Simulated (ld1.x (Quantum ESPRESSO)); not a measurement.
**PBE TM dataset for Cm (Z = 96), fully relativistic all-electron reference.**

The input file (ld1.x (Quantum ESPRESSO) 7.5):

```
&input
   title='Cm', zed=96., rel=2, dft='PBE', iswitch=3,
   config='[Rn] 5f7 6d1 7s1.5 7p0', rel_dist='average',
   nld=7, rlderiv=3.20, eminld=-4.0, emaxld=5.0, deld=0.02
 /
 &inputp
   pseudotype=2, tm=.true., lloc=2,
   nlcc=.false.,
   file_pseudopw='Cm.UPF', file_wfcaegen='ae.wfc', file_wfcncgen='nc.wfc', file_beta='beta', file_chi='chi'
 /
4
7S  1  0   1.50   0.00  2.45  2.45  0.0
6P  2  1   6.00   0.00  2.95  2.95  0.0
5F  4  3   7.00   0.00  1.20  1.20  0.0
6D  3  2   1.00   0.00  2.90  2.90  0.0
 &test
   configts(1)='5f7 6p6 6d1 7s1.5 7p0'
 /
```

Command:

```bash
ld1.x < Cm.in > Cm.out
```

Output (shortened: banner, matrices, multipoles, cross overlaps and the repeated all-electron block are left out):

```
Program LD1 v.7.5
     --------------------------- All-electron run ----------------------------

     Cm
     dirac relativistic calculation

     atomic number is 96.00
     dft =PBE   lsd =0 sic =0 latt =0  beta=0.20 tr2=1.0E-14
     Exchange-correlation= PBE
                           (   1   4   3   4   0   0   0)
     mesh =1295 r(mesh) = 100.54967 a.u. xmin = -7.00 dx = 0.01250
     1 Ry =  13.60569312 eV, c = 137.03599908

     n l j   nl                  e(Ry)          e(Ha)          e(eV)
     Spin orbit split results
     1 0 0.5 1S 1( 2.00)     -9455.2982     -4727.6491   -128645.8858
     2 0 0.5 2S 1( 2.00)     -1795.2184      -897.6092    -24425.1908
     2 1 0.5 2P 1( 2.00)     -1732.6467      -866.3233    -23573.8588
     2 1 1.5 2P 1( 4.00)     -1383.9238      -691.9619    -18829.2423
     3 0 0.5 3S 1( 2.00)      -459.6622      -229.8311     -6254.0223
     3 1 0.5 3P 1( 2.00)      -431.3651      -215.6825     -5869.0211
     3 1 1.5 3P 1( 4.00)      -350.1026      -175.0513     -4763.3890
     4 0 0.5 4S 1( 2.00)      -120.3785       -60.1893     -1637.8330
     4 1 0.5 4P 1( 2.00)      -107.4971       -53.7485     -1462.5724
     4 1 1.5 4P 1( 4.00)       -85.8558       -42.9279     -1168.1276
     3 2 1.5 3D 1( 4.00)      -306.3581      -153.1790     -4168.2141
     3 2 2.5 3D 1( 6.00)      -290.3027      -145.1514     -3949.7697
     5 0 0.5 5S 1( 2.00)       -27.5933       -13.7966      -375.4257
     5 1 0.5 5P 1( 2.00)       -22.4398       -11.2199      -305.3094
     5 1 1.5 5P 1( 4.00)       -17.0520        -8.5260      -232.0047
     4 2 1.5 4D 1( 4.00)       -65.6803       -32.8401      -893.6254
     4 2 2.5 4D 1( 6.00)       -61.7647       -30.8823      -840.3510
     6 0 0.5 6S 1( 2.00)        -4.3201        -2.1600       -58.7779
     5 2 1.5 5D 1( 4.00)        -9.5552        -4.7776      -130.0047
     5 2 2.5 5D 1( 6.00)        -8.7511        -4.3756      -119.0649
     4 3 2.5 4F 1( 6.00)       -35.2020       -17.6010      -478.9477
     4 3 3.5 4F 1( 8.00)       -34.1448       -17.0724      -464.5639
     6 1 0.5 6P 1( 2.00)        -2.7985        -1.3993       -38.0758
     6 1 1.5 6P 1( 4.00)        -1.9258        -0.9629       -26.2020
     5 3 2.5 5F 1( 3.00)        -0.7693        -0.3846       -10.4665
     5 3 3.5 5F 1( 4.00)        -0.6667        -0.3333        -9.0706
     6 2 1.5 6D 1( 0.40)        -0.3817        -0.1909        -5.1935
     6 2 2.5 6D 1( 0.60)        -0.3351        -0.1675        -4.5587
     7 0 0.5 7S 1( 1.50)        -0.5235        -0.2618        -7.1229
     7 1 0.5 7P 1( 0.00)        -0.2849        -0.1425        -3.8767
     7 1 1.5 7P 1( 0.00)        -0.2204        -0.1102        -2.9989
     Averaged results
     1 0     1S 1( 2.00)     -9455.2982     -4727.6491   -128645.8858
     2 0     2S 1( 2.00)     -1795.2184      -897.6092    -24425.1908
     2 1     2P 1( 6.00)     -1500.1647      -750.0824    -20410.7811
     3 0     3S 1( 2.00)      -459.6622      -229.8311     -6254.0223
     3 1     3P 1( 6.00)      -377.1901      -188.5951     -5131.9330
     4 0     4S 1( 2.00)      -120.3785       -60.1893     -1637.8330
     4 1     4P 1( 6.00)       -93.0696       -46.5348     -1266.2758
     3 2     3D 1(10.00)      -296.7249      -148.3624     -4037.1475
     5 0     5S 1( 2.00)       -27.5933       -13.7966      -375.4257
     5 1     5P 1( 6.00)       -18.8480        -9.4240      -256.4396
     4 2     4D 1(10.00)       -63.3309       -31.6654      -861.6608
     6 0     6S 1( 2.00)        -4.3201        -2.1600       -58.7779
     5 2     5D 1(10.00)        -9.0727        -4.5364      -123.4409
     4 3     4F 1(14.00)       -34.5979       -17.2989      -470.7284
     6 1     6P 1( 6.00)        -2.2167        -1.1084       -30.1599
     5 3     5F 1( 7.00)        -0.7106        -0.3553        -9.6688
     6 2     6D 1( 1.00)        -0.3537        -0.1769        -4.8126
     7 0     7S 1( 1.50)        -0.5235        -0.2618        -7.1229
     7 1     7P 1( 0.00)        -0.2419        -0.1210        -3.2915

     final scf error:  7.0E-15 reached in  33 iterations

     Etot =  -62732.567452 Ry,  -31366.283726 Ha, -853520.061566 eV

     Ekin =   79008.784822 Ry,   39504.392411 Ha, 1074969.280306 eV
     Encl = -163901.761168 Ry,  -81950.880584 Ha,-2229997.064767 eV
     Eh   =   23197.353026 Ry,   11598.676513 Ha,  315616.066542 eV
     Exc  =   -1036.944132 Ry,    -518.472066 Ha,  -14108.343648 eV

     normalization and overlap integrals

     s(1S/1S) =  1.000000  <r> =   0.0128  <r2> =    0.0002  r(max) =   0.0075
     s(2S/2S) =  1.000000  <r> =   0.0528  <r2> =    0.0034  r(max) =   0.0450
     s(2P/2P) =  1.000000  <r> =   0.0425  <r2> =    0.0023  r(max) =   0.0325
     s(2P/2P) =  1.000000  <r> =   0.0533  <r2> =    0.0035  r(max) =   0.0417
     s(3S/3S) =  1.000000  <r> =   0.1378  <r2> =    0.0219  r(max) =   0.1285
     s(3P/3P) =  1.000000  <r> =   0.1292  <r2> =    0.0196  r(max) =   0.1192
     s(3P/3P) =  1.000000  <r> =   0.1486  <r2> =    0.0257  r(max) =   0.1368
     s(4S/4S) =  1.000000  <r> =   0.2984  <r2> =    0.1007  r(max) =   0.2860
     s(4P/4P) =  1.000000  <r> =   0.2961  <r2> =    0.1000  r(max) =   0.2824
     s(4P/4P) =  1.000000  <r> =   0.3337  <r2> =    0.1265  r(max) =   0.3161
     s(3D/3D) =  1.000000  <r> =   0.1278  <r2> =    0.0192  r(max) =   0.1052
     s(3D/3D) =  1.000000  <r> =   0.1334  <r2> =    0.0208  r(max) =   0.1106
     s(5S/5S) =  1.000000  <r> =   0.6135  <r2> =    0.4210  r(max) =   0.5831
     s(5P/5P) =  1.000000  <r> =   0.6351  <r2> =    0.4531  r(max) =   0.5979
     s(5P/5P) =  1.000000  <r> =   0.7148  <r2> =    0.5735  r(max) =   0.6691
     s(4D/4D) =  1.000000  <r> =   0.3287  <r2> =    0.1245  r(max) =   0.3044
     s(4D/4D) =  1.000000  <r> =   0.3397  <r2> =    0.1327  r(max) =   0.3121
     s(6S/6S) =  1.000000  <r> =   1.3467  <r2> =    2.0270  r(max) =   1.2345
     s(5D/5D) =  1.000000  <r> =   0.7895  <r2> =    0.7078  r(max) =   0.7212
     s(5D/5D) =  1.000000  <r> =   0.8171  <r2> =    0.7581  r(max) =   0.7395
     s(4F/4F) =  1.000000  <r> =   0.3250  <r2> =    0.1232  r(max) =   0.2653
     s(4F/4F) =  1.000000  <r> =   0.3303  <r2> =    0.1271  r(max) =   0.2686
     s(6P/6P) =  1.000000  <r> =   1.5016  <r2> =    2.5370  r(max) =   1.3474
     s(6P/6P) =  1.000000  <r> =   1.7560  <r2> =    3.4790  r(max) =   1.5460
     s(5F/5F) =  1.000000  <r> =   1.2125  <r2> =    1.8110  r(max) =   0.9145
     s(5F/5F) =  1.000000  <r> =   1.2529  <r2> =    1.9474  r(max) =   0.9260
     s(6D/6D) =  1.000000  <r> =   2.8675  <r2> =    9.7947  r(max) =   2.1397
     s(6D/6D) =  1.000000  <r> =   3.0740  <r2> =   11.2848  r(max) =   2.2777
     s(7S/7S) =  1.000000  <r> =   3.6765  <r2> =   15.2278  r(max) =   3.1920
     s(7P/7P) =  1.000000  <r> =   4.6953  <r2> =   25.0225  r(max) =   3.9478
     s(7P/7P) =  1.000000  <r> =   5.4824  <r2> =   34.0119  r(max) =   4.6444

     ------------------------ End of All-electron run ------------------------

     --------------------- Generating NC pseudopotential ---------------------

      Generating local pot.: lloc=2, j= 1.50, matching radius rcloc =   2.9000

      Generating local pot.: lloc=2, j= 2.50, matching radius rcloc =   2.9000

     Fully relativistic calculation: |psi|^2

     Wfc 7S LC norm =  0.99995604 SC norm =  0.00004192 missing  0.00000204

     Wfc 6P LC norm =  0.99971849 SC norm =  0.00028148 missing  0.00000002

     Wfc 6P LC norm =  0.99979495 SC norm =  0.00020478 missing  0.00000026

     Wfc 5F LC norm =  0.99957938 SC norm =  0.00042062 missing  0.00000000

     Wfc 5F LC norm =  0.99960051 SC norm =  0.00039927 missing  0.00000022

      Wfc   7S  rcut= 2.425  Using Troullier-Martins method

      Wfc   6P  rcut= 2.961  Using Troullier-Martins method

      Wfc   6P  rcut= 2.961  Using Troullier-Martins method

      Wfc   5F  rcut= 1.204  Using Troullier-Martins method

      Wfc   5F  rcut= 1.204  Using Troullier-Martins method

     ------------------- End of pseudopotential generation -------------------

     Computing logarithmic derivative in   3.21209
     Computing logarithmic derivative in   3.21209
     Computing the partial wave expansion
     R is outside the sphere for l=    0 j= 0.50
     R is outside the sphere for l=    1 j= 0.50
     R is outside the sphere for l=    1 j= 1.50
       no projector for channel:   2
       no projector for channel:   2
     R is outside the sphere for l=    3 j= 2.50
     R is outside the sphere for l=    3 j= 3.50

     ---------------------- Testing the pseudopotential ----------------------

     Cm
     dirac relativistic calculation

     atomic number is 96.00   valence charge is 16.00
     dft =PBE   lsd =0 sic =0 latt =0  beta=0.20 tr2=1.0E-14
     mesh =1295 r(mesh) = 100.54967 xmin = -7.00 dx = 0.01250

     n l  j  nl             e AE (Ry)       e PS (Ry)    De AE-PS (Ry)
     4 3 2.5 5F   1( 3.00)       -0.76927       -0.76907       -0.00020
     4 3 3.5 5F   1( 4.00)       -0.66668       -0.66671        0.00003
     2 1 0.5 6P   1( 2.00)       -2.79852       -2.79852       -0.00000
     2 1 1.5 6P   1( 4.00)       -1.92581       -1.92581       -0.00000
     3 2 1.5 6D   1( 0.40)       -0.38171       -0.35242       -0.02929  !
     3 2 2.5 6D   1( 0.60)       -0.33505       -0.35242        0.01737  !
     1 0 0.5 7S   1( 1.50)       -0.52352       -0.52352       -0.00000
     3 1 0.5 7P   1( 0.00)       -0.28493       -0.29180        0.00687  !
     3 1 1.5 7P   1( 0.00)       -0.22042       -0.22805        0.00763  !

     eps = 1.9E-15  iter = 22

     Etot =  -62732.567452 Ry,  -31366.283726 Ha, -853520.061566 eV
     Etotps =  -145.081358 Ry,     -72.540679 Ha,   -1973.932437 eV

     Ekin =     120.250172 Ry,      60.125086 Ha,    1636.086937 eV
     Encl =    -296.365524 Ry,    -148.182762 Ha,   -4032.258370 eV
     Ehrt =     130.642342 Ry,      65.321171 Ha,    1777.479615 eV
     Ecxc =     -16.518380 Ry,      -8.259190 Ha,    -224.744003 eV
     Epseu=     -83.089969 Ry,     -41.544984 Ha,   -1130.496616 eV

     ---------------------- End of pseudopotential test ----------------------
```

Note: ghost state, extra bound levels that the all-electron valence spectrum of the same l lacks: s at -12.4 eV. A true bound ghost makes a file unfit for plane-wave use. The potential misses its own reference levels by up to 0.4 eV.

Generation and configuration tests took about 5.5 s on one core of a shared server CPU.

Transferability test of the new file with ld1.x, input:

```
&input
   title='Cm', zed=96., rel=2, dft='PBE', iswitch=2,
   config='[Rn] 5f7 6d1 7s1.5 7p0', rel_dist='average'
 /
 &test
   file_pseudo='Cm.UPF', nconf=8,
   configts(1)='5f7 6p6 6d1 7s1.5 7p0',
   configts(2)='5f7 6p6 6d1 7s2 7p0',
   configts(3)='5f7 6p6 6d1 7s1 7p0',
   configts(4)='5f7 6p6 6d1 7s0 7p0',
   configts(5)='5f7 6p6 6d1 7s1 7p1',
   configts(6)='5f8 6p6 6d1 7s0 7p0',
   configts(7)='5f7 6p6 6d0 7s2 7p0',
   configts(8)='5f8 6p6 6d0 7s2 7p0'
 /
```

```bash
ld1.x < Cm.test.in > Cm.test.out
```

Pseudopotential blocks of its output, shortened (energy terms left out; the distinct warnings before each block abridged to one line each):

```
     ---------------------- Testing the pseudopotential ----------------------

     n l  j  nl             e AE (Ry)       e PS (Ry)    De AE-PS (Ry)
     4 3 2.5 5F   1( 3.00)       -0.76927       -0.76907       -0.00020
     4 3 3.5 5F   1( 4.00)       -0.66668       -0.66671        0.00003
     2 1 0.5 6P   1( 2.00)       -2.79852       -2.79852       -0.00000
     2 1 1.5 6P   1( 4.00)       -1.92581       -1.92581       -0.00000
     3 2 1.5 6D   1( 0.40)       -0.38171       -0.35242       -0.02929  !
     3 2 2.5 6D   1( 0.60)       -0.33505       -0.35242        0.01737  !
     1 0 0.5 7S   1( 1.50)       -0.52352       -0.52352       -0.00000
     3 1 0.5 7P   1( 0.00)       -0.28493       -0.29180        0.00687  !
     3 1 1.5 7P   1( 0.00)       -0.22042       -0.22805        0.00763  !

     eps = 8.7E-15  iter = 20

     Etot =  -62732.567451 Ry,  -31366.283726 Ha, -853520.061561 eV
     Etotps =  -145.081358 Ry,     -72.540679 Ha,   -1973.932440 eV

     ---------------------- End of pseudopotential test ----------------------

          ---------------------- Testing the pseudopotential ----------------------

     n l  j  nl             e AE (Ry)       e PS (Ry)    De AE-PS (Ry)
     4 3 2.5 5F   1( 3.00)       -0.54500       -0.53816       -0.00684  !
     4 3 3.5 5F   1( 4.00)       -0.44251       -0.43610       -0.00641  !
     2 1 0.5 6P   1( 2.00)       -2.57348       -2.56849       -0.00499
     2 1 1.5 6P   1( 4.00)       -1.70103       -1.69713       -0.00390
     3 2 1.5 6D   1( 0.40)       -0.17456       -0.14656       -0.02801  !
     3 2 2.5 6D   1( 0.60)       -0.13265       -0.14656        0.01391  !
     1 0 0.5 7S   1( 2.00)       -0.33338       -0.33216       -0.00122
     3 1 0.5 7P   1( 0.00)       -0.11941       -0.12406        0.00465
     3 1 1.5 7P   1( 0.00)       -0.07179       -0.07644        0.00464

     eps = 2.6E-15  iter = 26

     Etot =  -62732.781041 Ry,  -31366.390521 Ha, -853522.967601 eV
     Etotps =  -145.294662 Ry,     -72.647331 Ha,   -1976.834586 eV
     dEtot_ae =      -0.213590 Ry
     dEtot_ps =      -0.213304 Ry,   Delta E=      -0.000286 Ry

     ---------------------- End of pseudopotential test ----------------------

          ---------------------- Testing the pseudopotential ----------------------

     n l  j  nl             e AE (Ry)       e PS (Ry)    De AE-PS (Ry)
     4 3 2.5 5F   1( 3.00)       -1.01547       -1.01813        0.00267
     4 3 3.5 5F   1( 4.00)       -0.91271       -0.91553        0.00282
     2 1 0.5 6P   1( 2.00)       -3.04559       -3.04778        0.00219
     2 1 1.5 6P   1( 4.00)       -2.17189       -2.17365        0.00176
     3 2 1.5 6D   1( 0.40)       -0.60727       -0.57623       -0.03104  !
     3 2 2.5 6D   1( 0.60)       -0.55606       -0.57623        0.02017  !
     1 0 0.5 7S   1( 1.00)       -0.72690       -0.72742        0.00052
     3 1 0.5 7P   1( 0.00)       -0.46492       -0.47406        0.00914  !
     3 1 1.5 7P   1( 0.00)       -0.38447       -0.39545        0.01097  !

     eps = 9.9E-15  iter = 26

     Etot =  -62732.255339 Ry,  -31366.127669 Ha, -853515.815052 eV
     Etotps =  -144.769070 Ry,     -72.384535 Ha,   -1969.683541 eV
     dEtot_ae =       0.312113 Ry
     dEtot_ps =       0.312288 Ry,   Delta E=      -0.000176 Ry

     ---------------------- End of pseudopotential test ----------------------

          ---------------------- Testing the pseudopotential ----------------------

     n l  j  nl             e AE (Ry)       e PS (Ry)    De AE-PS (Ry)
     4 3 2.5 5F   1( 3.00)       -1.56092       -1.55655       -0.00437
     4 3 3.5 5F   1( 4.00)       -1.45764       -1.45359       -0.00405
     2 1 0.5 6P   1( 2.00)       -3.59247       -3.58896       -0.00351
     2 1 1.5 6P   1( 4.00)       -2.71416       -2.71111       -0.00305
     3 2 1.5 6D   1( 0.40)       -1.10291       -1.06414       -0.03877  !
     3 2 2.5 6D   1( 0.60)       -1.04288       -1.06414        0.02126  !
     1 0 0.5 7S   1( 0.00)       -1.16715       -1.16422       -0.00293
     3 1 0.5 7P   1( 0.00)       -0.85983       -0.87157        0.01174  !
     3 1 1.5 7P   1( 0.00)       -0.74665       -0.76394        0.01730  !

     eps = 2.7E-15  iter = 10

     Etot =  -62731.311972 Ry,  -31365.655986 Ha, -853502.979891 eV
     Etotps =  -143.826318 Ry,     -71.913159 Ha,   -1956.856747 eV
     dEtot_ae =       1.255480 Ry
     dEtot_ps =       1.255040 Ry,   Delta E=       0.000439 Ry

     ---------------------- End of pseudopotential test ----------------------

          ---------------------- Testing the pseudopotential ----------------------

     n l  j  nl             e AE (Ry)       e PS (Ry)    De AE-PS (Ry)
     4 3 2.5 5F   1( 3.00)       -0.65550       -0.64562       -0.00988  !
     4 3 3.5 5F   1( 4.00)       -0.55280       -0.54328       -0.00952  !
     2 1 0.5 6P   1( 2.00)       -2.68549       -2.67663       -0.00886  !
     2 1 1.5 6P   1( 4.00)       -1.81138       -1.80316       -0.00823  !
     3 2 1.5 6D   1( 0.40)       -0.26118       -0.22650       -0.03468  !
     3 2 2.5 6D   1( 0.60)       -0.21474       -0.22650        0.01176  !
     1 0 0.5 7S   1( 1.00)       -0.40153       -0.39734       -0.00419
     3 1 0.5 7P   1( 0.33)       -0.17434       -0.17692        0.00258
     3 1 1.5 7P   1( 0.67)       -0.11937       -0.12253        0.00316

     eps = 5.8E-15  iter = 29

     Etot =  -62732.526149 Ry,  -31366.263074 Ha, -853519.499611 eV
     Etotps =  -145.046154 Ry,     -72.523077 Ha,   -1973.453466 eV
     dEtot_ae =       0.041303 Ry
     dEtot_ps =       0.035204 Ry,   Delta E=       0.006099 Ry

     ---------------------- End of pseudopotential test ----------------------

          ---------------------- Testing the pseudopotential ----------------------

     n l  j  nl             e AE (Ry)       e PS (Ry)    De AE-PS (Ry)
     4 3 2.5 5F   1( 3.43)       -0.66746       -0.65831       -0.00915  !
     4 3 3.5 5F   1( 4.57)       -0.57187       -0.56363       -0.00824  !
     2 1 0.5 6P   1( 2.00)       -2.75090       -2.74097       -0.00993  !
     2 1 1.5 6P   1( 4.00)       -1.92166       -1.91493       -0.00673  !
     3 2 1.5 6D   1( 0.40)       -0.46779       -0.44532       -0.02248  !
     3 2 2.5 6D   1( 0.60)       -0.42900       -0.44532        0.01632  !
     1 0 0.5 7S   1( 0.00)       -0.63724       -0.61532       -0.02192  !
     3 1 0.5 7P   1( 0.00)       -0.40459       -0.40950        0.00491
     3 1 1.5 7P   1( 0.00)       -0.33921       -0.34432        0.00511  !

     eps = 8.5E-15  iter = 14

     Etot =  -62732.353591 Ry,  -31366.176795 Ha, -853517.151839 eV
     Etotps =  -144.861297 Ry,     -72.430649 Ha,   -1970.938355 eV
     dEtot_ae =       0.213861 Ry
     dEtot_ps =       0.220061 Ry,   Delta E=      -0.006201 Ry

     ---------------------- End of pseudopotential test ----------------------

          ---------------------- Testing the pseudopotential ----------------------

     n l  j  nl             e AE (Ry)       e PS (Ry)    De AE-PS (Ry)
     4 3 2.5 5F   1( 3.00)       -1.11434       -1.12998        0.01564  !
     4 3 3.5 5F   1( 4.00)       -1.01109       -1.02674        0.01565  !
     2 1 0.5 6P   1( 2.00)       -3.14436       -3.15762        0.01327  !
     2 1 1.5 6P   1( 4.00)       -2.26293       -2.27464        0.01172  !
     3 2 1.5 6D   1( 0.00)       -0.67133       -0.64330       -0.02803  !
     3 2 2.5 6D   1( 0.00)       -0.61637       -0.64330        0.02693  !
     1 0 0.5 7S   1( 2.00)       -0.77231       -0.77472        0.00241
     3 1 0.5 7P   1( 0.00)       -0.49830       -0.51098        0.01268  !
     3 1 1.5 7P   1( 0.00)       -0.41008       -0.42520        0.01512  !

     eps = 1.1E-15  iter = 21

     Etot =  -62732.397668 Ry,  -31366.198834 Ha, -853517.751542 eV
     Etotps =  -144.910762 Ry,     -72.455381 Ha,   -1971.611362 eV
     dEtot_ae =       0.169783 Ry
     dEtot_ps =       0.170596 Ry,   Delta E=      -0.000813 Ry

     ---------------------- End of pseudopotential test ----------------------

          BEWARE! Errors in PS-KS equations
     Warning: n=1, l=0 expected 0 nodes, found 2
     Warning: n=2, l=1 expected 0 nodes, found 1
     Warning: n=3, l=1 expected 1 nodes, found 4
     ---------------------- Testing the pseudopotential ----------------------

     n l  j  nl             e AE (Ry)       e PS (Ry)    De AE-PS (Ry)
     4 3 2.5 5F   1( 3.43)       -0.27195       -0.00045       -0.27150  !
     4 3 3.5 5F   1( 4.57)       -0.17648       -0.00009       -0.17639  !
     2 1 0.5 6P   1( 2.00)       -2.35349       -0.03324       -2.32025  !
     2 1 1.5 6P   1( 4.00)       -1.52056       -0.01306       -1.50750  !
     3 2 1.5 6D   1( 0.00)       -0.09684       -0.12589        0.02905  !
     3 2 2.5 6D   1( 0.00)       -0.06711       -0.08725        0.02013  !
     1 0 0.5 7S   1( 2.00)       -0.28837       -0.49208        0.20372  !
     3 1 0.5 7P   1( 0.00)       -0.09783       -0.09783        0.00000
     3 1 1.5 7P   1( 0.00)       -0.05898       -0.05898        0.00000

     eps = 1.3E-15  iter = 38

     Etot =  -62733.017456 Ry,  -31366.508728 Ha, -853526.184191 eV
     Etotps =    -1.104830 Ry,      -0.552415 Ha,     -15.031972 eV
     dEtot_ae =      -0.450005 Ry
     dEtot_ps =     143.976529 Ry,   Delta E=    -144.426534 Ry

     ---------------------- End of pseudopotential test ----------------------
```
